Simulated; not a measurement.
Input (BLYP/def2-TZVPD):

Input:
```yaml
crystal:
  periodic: [false, false, false]
  atoms:
    - {symbol: C, position_ang: [-3.30949997, -0.61996611, -0.09568252]}
    - {symbol: C, position_ang: [-1.96820462, -0.98462743, 0.53392609]}
    - {symbol: C, position_ang: [-0.77968900, -0.39839265, -0.22270060]}
    - {symbol: C, position_ang: [0.57309986, -0.76601871, 0.41796011]}
    - {symbol: C, position_ang: [1.75032770, -0.20393273, -0.28294051]}
    - {symbol: Cl, position_ang: [2.07899497, 1.47966671, -0.16100393]}
    - {symbol: H, position_ang: [-3.37410820, -0.98655032, -1.12290174]}
    - {symbol: H, position_ang: [-3.44851066, 0.46329708, -0.12268129]}
    - {symbol: H, position_ang: [-4.14261336, -1.04901015, 0.46392960]}
    - {symbol: H, position_ang: [-1.86746573, -2.07404980, 0.57819640]}
    - {symbol: H, position_ang: [-1.94169726, -0.63400999, 1.57069154]}
    - {symbol: H, position_ang: [-0.86666203, 0.69090843, -0.26097502]}
    - {symbol: H, position_ang: [-0.79238774, -0.74802533, -1.25968833]}
    - {symbol: H, position_ang: [0.67737045, -1.85552386, 0.43403932]}
    - {symbol: H, position_ang: [0.57031869, -0.42964677, 1.46015058]}
    - {symbol: H, position_ang: [2.24663767, -0.69409759, -1.10706952]}
basis:
  gaussian:
    orbitals: def2-TZVPD
hamiltonian:
  xc: {name: BLYP}
magnetization: {spin_polarized: true, initial_magnetization: 1}
output: {forces: true}
```

End of the output:

```
Atom 2 at    -0.779689    -0.398393    -0.222701 Å, force    -0.061395     0.018893    -0.045237 eV/Å
Atom 3 at     0.573100    -0.766019     0.417960 Å, force     0.147495    -0.010947     0.010300 eV/Å
Atom 4 at     1.750328    -0.203933    -0.282941 Å, force     0.036382    -0.147361     0.032624 eV/Å
Atom 5 at     2.078995     1.479667    -0.161004 Å, force     0.143583     0.404060     0.014987 eV/Å
Atom 6 at    -3.374108    -0.986550    -1.122902 Å, force    -0.036772    -0.070127    -0.207687 eV/Å
Atom 7 at    -3.448511     0.463297    -0.122681 Å, force    -0.051827     0.215982    -0.010518 eV/Å
Atom 8 at    -4.142613    -1.049010     0.463930 Å, force    -0.184490    -0.082070     0.104906 eV/Å
Atom 9 at    -1.867466    -2.074050     0.578196 Å, force     0.012527    -0.227600     0.022286 eV/Å
Atom 10 at    -1.941697    -0.634010     1.570692 Å, force    -0.001711     0.059848     0.220428 eV/Å
Atom 11 at    -0.866662     0.690908    -0.260975 Å, force    -0.024313     0.219724    -0.016320 eV/Å
Atom 12 at    -0.792388    -0.748025    -1.259688 Å, force    -0.001694    -0.066616    -0.216641 eV/Å
Atom 13 at     0.677370    -1.855524     0.434039 Å, force     0.030073    -0.234177     0.008406 eV/Å
Atom 14 at     0.570319    -0.429647     1.460151 Å, force    -0.010804     0.056790     0.234208 eV/Å
Atom 15 at     2.246638    -0.694098    -1.107070 Å, force     0.127631    -0.109872    -0.177952 eV/Å
Dipole moment:    -0.199812    -0.266725    -0.015224 e Å
```
